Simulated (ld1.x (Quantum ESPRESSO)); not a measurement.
**Logarithmic derivatives: Ra, PAW**

| Item | Value |
| --- | --- |
| Element | Ra |
| Generator | ld1.x (Quantum ESPRESSO) 7.5 |
| Type | PAW |
| Functional | PBE |
| Relativity | fully relativistic |
| Frozen core | [Xe] 4f14 5d10 |
| Valence charge | 10 |
| Reference configuration | 6s2 6p6 6d0 7s0 7p0 (charge +2) |
| Partial waves | 6s (bound): rcut 2.55, rcutus 2.75 bohr; 7s (bound, empty): rcut 2.55, rcutus 2.75 bohr; 6p (bound): rcut 2.60, rcutus 2.95 bohr; 7p (bound, empty): rcut 2.60, rcutus 2.95 bohr; 6d (bound, empty): rcut 2.50, rcutus 3.10 bohr; 6d channel at 0.15 Ry: rcut 2.50, rcutus 3.10 bohr; 5f channel at 0.4 Ry: rcut 2.70, rcutus 3.10 bohr; 5f channel at 0.75 Ry: rcut 2.70, rcutus 3.10 bohr |
| Local potential | all-electron potential smoothed inside 2.45 bohr (lloc = -1) |
| Core correction | Bessel-smoothed model core, default radius (core density twice the valence density) |
| Augmentation charge | PSQ, radius 2.80 bohr |

Open shells are filled in proportion to 2j + 1 (rel_dist='average').

The phase is arctan(r·u′/u) with u = r·R(r), unwrapped; energies in Ry, scanned from -5 to 5 Ry. A pole is an energy at which the radial function vanishes at the test radius. The pseudo phase is shifted by a multiple of π to meet the all-electron one at the reference energy, and phase errors are pseudo minus all-electron; the curves can meet again beyond the range given. Levels narrower than the energy grid can be missing from the lists of poles.

```csv
channel,radius (bohr),reference energy (Ry),"poles, all-electron","poles, pseudo",unbroken range about the reference energy with phases within 0.05 rad,phase error 1 Ry above the reference energy (rad)
s,3.33,-0.92,"-3.39, 1.41","-3.39, 1.45, 4.67",below 3.7,+0.002
p1/2,3.33,-0.69,"-2.26, 2.36","-2.26, 2.50",below 4.2,+0.009
p3/2,3.33,-0.61,"-1.72, 3.08","-1.72, 3.33",below 4.7,+0.013
d3/2,3.33,-0.87,0.01,"0.01, 4.24",below 1.8,+0.000
d5/2,3.33,-0.84,0.12,"0.12, 4.30",below 1.9,+0.000
f5/2,3.33,0.40,"-0.37, 2.82","-0.36, 2.92",-0.5 to 4.1,+0.002
f7/2,3.33,0.40,"-0.33, 2.87","-0.32, 2.97",-0.5 to 4.1,+0.002
```

The ghost test of this file was not conclusive.

Phases in the f7/2 channel:

```csv
E (Ry),all-electron,pseudo
-5.00,1.430,1.430
-4.48,1.421,1.421
-3.96,1.410,1.411
-3.44,1.396,1.397
-2.92,1.378,1.379
-2.40,1.353,1.354
-1.88,1.313,1.315
-1.36,1.232,1.237
-0.84,0.848,0.882
-0.32,-1.579,-1.574
0.20,-1.872,-1.872
0.72,-2.360,-2.360
1.24,-3.991,-3.989
1.76,-4.486,-4.483
2.28,-4.628,-4.623
2.80,-4.704,-4.694
3.32,-4.761,-4.745
3.84,-4.821,-4.789
4.36,-4.910,-4.838
4.88,-5.122,-4.903
```

Run time: the calculation behind this took 5.1 s on one thread (processor not recorded).
